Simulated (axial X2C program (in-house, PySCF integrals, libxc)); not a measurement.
**Worked dissociation energy of CaAt: B97-3, 2c**

All values were computed with an in-house relativistic program for diatomic molecules. Two-component (2c) means X2C with spin–orbit coupling and atomic mean-field two-electron Coulomb and Gaunt terms. Basis: At dyall-cv3z [12s14p10d5f1g], Ca dyall-cv3z [11s12p6d4f] (cores contracted in-house); Gaussian nuclei, density fitting, unrestricted open shells. Masses: At 209.987 u, Ca 39.963 u.

Molecular state: Ω = 1/2 (⟨Sz⟩ = 0.48, ⟨Lz⟩ = 0.02 at B97-3).

* E(At) (2M_J = 3): -22884.361534 hartree
* E(Ca) (2M_J = 0): -680.253897 hartree
* E(CaAt) at Re: -23564.685578 hartree
* ωe: 198.5 cm⁻¹
* ωexe: 0.597 cm⁻¹

Task: Work out De and D0.

Result: De = -22884.361534 + (-680.253897) − (-23564.685578) = 0.07015 hartree = 1.909 eV. The zero-point energy is ωe/2 − ωexe/4 = 99 cm⁻¹ = 0.012 eV, so D0 = 1.897 eV.

One determinant describes the state; a PBE0 search over occupations chose it and may have missed a lower one. De is counted from the lowest determinant-based energies of the atoms at the same level, without counterpoise correction. Density functionals use the spin component along the axis (collinear). Without a current term, density functionals place determinants with orbital angular momentum somewhat too high.

Each atomic determinant is the lowest at this level and need not be a pure J level. Totals compare only within one Hamiltonian and basis.

Timing: the calculation behind this (2 atoms in its input) took 21 s (wall time) on one thread of Arm Neoverse V1. The host was shared, so the time is rough.
